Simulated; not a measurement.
The numbers below are computed, except where a source is named.
Effect of the nuclear size on the seaborgium ion Sg3+, [Rn] 5f14 6d3. Code: a radial shooting solver on a logarithmic mesh with Libxc functionals. Model: Dirac Kohn-Sham, BLYP, spin-unpolarised, spherical densities, finite nucleus; open shells fill j = l - 1/2 first; Fermi nuclear charge, rms radius 5.97 fm. The rms radius is varied about that value; shifts are against it.

rms radius (fm),total energy shift (eV),density at nucleus (e/bohr^3),1s1/2 shift (meV),2s1/2 shift (meV),6s1/2 shift (meV),6p1/2 shift (meV),6d3/2 shift (meV),7s1/2 (empty) shift (meV),7p1/2 (empty) shift (meV)
5.2804,-316,2.265e+07,-116000,-23000,-98.4,-11.1,1.17,-15.4,-1.85
5.5191,-207,2.186e+07,-76000,-15000,-64.4,-7.29,0.765,-10.1,-1.22
5.9666,0,2.053e+07,0.000,0.000,0.000,0.000,0.000,0.000,0.000
6.1933,106,1.992e+07,38900,7700,33.0,3.75,-0.393,5.18,0.625
7.3509,660,1.735e+07,242000,47800,205,23.4,-2.45,32.1,3.90

Slopes of the eigenvalues against <r^2> in GHz/fm^2, as finite differences over the two radii next to the reference (eigenvalue slopes, not the field-shift constants of lines): 1s1/2 3520000, 2s1/2 697000, 6s1/2 2980, 6p1/2 338, 6d3/2 -35.5, 7s1/2 (empty) 468, 7p1/2 (empty) 56.4.

Timing: 5 timed runs behind this took 0.16 s of wall time each, on one thread (processor not recorded).
